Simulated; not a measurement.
The same redistribution along the group F, Cl, Br.

Calculated with an electronic-structure code (gas phase, PBE0-D4/def2-TZVP geometries, no zero-point term in ΔE). CBS: MP2 limit from def2 TZ/QZ plus the TZ coupled-cluster correction, frozen cores. This one scheme is used for every species. Functionals use def2-TZVPP. Elements past krypton have def2 core potentials. For Br, In outer-core shells are correlated without core-valence functions, which leaves a few kJ/mol of doubt a bond. Scalar relativity is left out up to krypton. Each species was taken in one conformer, which may not be the lowest.

```json
{"reaction": "`NB(N)F` + `C[N](C)[InH][OH]` → `NBF` + `C[N](C)[In]([NH2])[OH]`", "B97M-V (kJ/mol)": "108", "PBE-D4 (kJ/mol)": "94", "PBE0-D4 (kJ/mol)": "99", "CCSD(T)/CBS(def2) (kJ/mol)": "86"}
{"reaction": "`NB(N)Cl` + `C[N](C)[InH][OH]` → `NBCl` + `C[N](C)[In]([NH2])[OH]`", "B97M-V (kJ/mol)": "107", "PBE-D4 (kJ/mol)": "95", "PBE0-D4 (kJ/mol)": "99", "CCSD(T)/CBS(def2) (kJ/mol)": "86"}
{"reaction": "`NB(N)Br` + `C[N](C)[InH][OH]` → `NBBr` + `C[N](C)[In]([NH2])[OH]`", "B97M-V (kJ/mol)": "108", "PBE-D4 (kJ/mol)": "96", "PBE0-D4 (kJ/mol)": "100", "CCSD(T)/CBS(def2) (kJ/mol)": "86"}
```

Largest T1 diagnostic: 0.016, for `C[N](C)[InH][OH]`.

Wall times of runs on species here: PBE0-D4/def2-TZVP vibrational analysis (8 runs), 11 s to 3.2 min each. They ran on 2 to 4 threads of AMD EPYC 7R13 or Arm Neoverse V2 (where recorded), plus one NVIDIA H100 GPU for 2 of the runs. Some shared hosts and GPUs; development build.
